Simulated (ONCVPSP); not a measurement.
# Scattering properties, ONCV potential for einsteinium (Es)

Es, optimised norm-conserving Vanderbilt (ONCV), made with ONCVPSP 4.0.1 (LDA (Perdew-Wang 92), scalar-relativistic). Core [Xe] 4f14 5d10, reference 5f10 6s2 6p6 6d1 7s2. Waves: 6s+7s: rc 2.20 bohr, ncon 4, nbas 9, qcut 5.6 1/bohr, 3 projectors, debl 1.8 Ha; 6p: rc 1.75 bohr, ncon 4, nbas 8, qcut 4.1 1/bohr, 2 projectors, debl 0.4 Ha; 6d: rc 2.90 bohr, ncon 4, nbas 7, qcut 3.4 1/bohr, 2 projectors, debl 3.3 Ha; 5f: rc 1.25 bohr, ncon 4, nbas 8, qcut 12.7 1/bohr, 2 projectors, debl 0.5 Ha. Local part: polynomial inside 1.10 bohr (lpopt 5, dvloc0 6 Ha). Core correction: Teter function, fcfact 5.75, rcfact 1.

In the p channel the program set the typed energies aside and used -1.023, 0.250 Ha.

The phase is arctan(r·R′/R) of the radial function R(r), unwrapped; energies in Ha, scanned from -4 to 5 Ha. A pole is an energy at which the radial function vanishes at the test radius. The pseudo phase is shifted by a multiple of π to meet the all-electron one at the reference energy, and phase errors are pseudo minus all-electron; the curves can meet again beyond the range given. Levels narrower than the energy grid can be missing from the lists of poles.

```
channel  radius (bohr)  reference energy (Ha)  poles, all-electron  poles, pseudo  unbroken range about the reference energy with phases within 0.05 rad  phase error 1 Ha above the reference energy (rad)
      s           2.23                  -0.18          -2.15, 3.34    -2.15, 3.34                                                        the whole range                                             +0.000
      p           1.78                  -1.02                 0.65     0.65, 3.33                                                              below 2.9                                             -0.000
      d           2.94                  -0.07           0.39, 3.35     0.39, 3.35                                                              below 5.0                                             +0.002
      f           1.27                  -0.34                 1.47           1.47                                                        the whole range                                             -0.000
```

Note: no bound ghost flagged; GHOST(+) flagged for s at 11.0 eV, p at 90.8 eV, d at 277.8 eV.

Phases in the s channel:

```
E (Ha)  all-electron  pseudo
 -3.98         1.331   1.331
 -3.74         1.313   1.313
 -3.50         1.288   1.288
 -3.26         1.253   1.253
 -3.02         1.193   1.193
 -2.78         1.054   1.054
 -2.54         0.340   0.340
 -2.30        -1.361  -1.361
 -2.06        -1.629  -1.629
 -1.82        -1.726  -1.726
 -1.58        -1.788  -1.788
 -1.34        -1.843  -1.843
 -1.10        -1.901  -1.901
 -0.86        -1.972  -1.972
 -0.62        -2.068  -2.068
 -0.38        -2.212  -2.212
 -0.14        -2.450  -2.450
  0.10        -2.856  -2.856
  0.34        -3.413  -3.413
  0.58        -3.876  -3.876
  0.82        -4.154  -4.154
  1.06        -4.317  -4.317
  1.30        -4.420  -4.420
  1.54        -4.491  -4.491
  1.78        -4.543  -4.543
  2.02        -4.583  -4.583
  2.26        -4.615  -4.615
  2.50        -4.641  -4.641
  2.74        -4.664  -4.664
  2.98        -4.685  -4.685
  3.22        -4.704  -4.704
  3.46        -4.721  -4.721
  3.70        -4.739  -4.739
  3.94        -4.756  -4.756
  4.18        -4.774  -4.774
  4.42        -4.793  -4.793
  4.66        -4.813  -4.813
  4.90        -4.837  -4.838
```

Time and hardware: the ONCVPSP run behind this needed 8.7 s of wall time on one thread (processor not recorded).
